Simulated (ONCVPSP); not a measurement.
**Building the ONCV potential for Li (Z = 3) (LDA (Perdew-Wang 92), scalar-relativistic).**

```json
{
 "Element": "Li (Z = 3)",
 "Generator": "ONCVPSP 4.0.1",
 "Type": "optimised norm-conserving Vanderbilt (ONCV)",
 "Functional": "LDA (Perdew-Wang 92)",
 "Relativity": "scalar-relativistic",
 "Frozen core": "[He]",
 "Valence charge": "1",
 "Reference configuration": "2s1",
 "Partial waves": "2s: rc 2.30 bohr, ncon 4, nbas 8, qcut 2.9 1/bohr, 2 projectors, debl 2 Ha; p scattering state at 0.11 Ha: rc 1.90 bohr, ncon 3, nbas 6, qcut 4.5 1/bohr, local",
 "Local potential": "the p channel",
 "Core correction": "Teter function fitted to the true core (icmod 2), fcfact 0.55"
}
```

All-electron outer shells of the reference configuration (LDA (PZ), scalar-relativistic, ld1.x):

```csv
shell,level (eV),outermost node (bohr),outermost maximum (bohr)
1s,-51.10,–,0.36
2s,-2.88,0.84,3.12
```

Task: Estimate the cutoffs (Ha) at which the residual kinetic energy of the hardest occupied pseudo-wave falls to 1 and 0.1 mHa per electron.

Result: 2.3 Ha and 3.7 Ha. The cutoffs count occupied waves only; projector 2 of the s channel, the hardest unoccupied one, needs 9 Ha at the loose tolerance.

Task: Does the potential have ghost states?

Result: No bound ghost flagged; GHOST(+) flagged for s at 100.2 eV.

Task: Tests: 2s0.5; 2s0 2p1. Which has the largest error in its energy relative to the reference configuration, and how large is it?

Result: 2s0 2p1, with +2.1 meV (all-electron minus pseudo) on +1.75 eV.

Time and hardware: the ONCVPSP run behind this took 1.3 s (wall time) on one thread (processor not recorded).
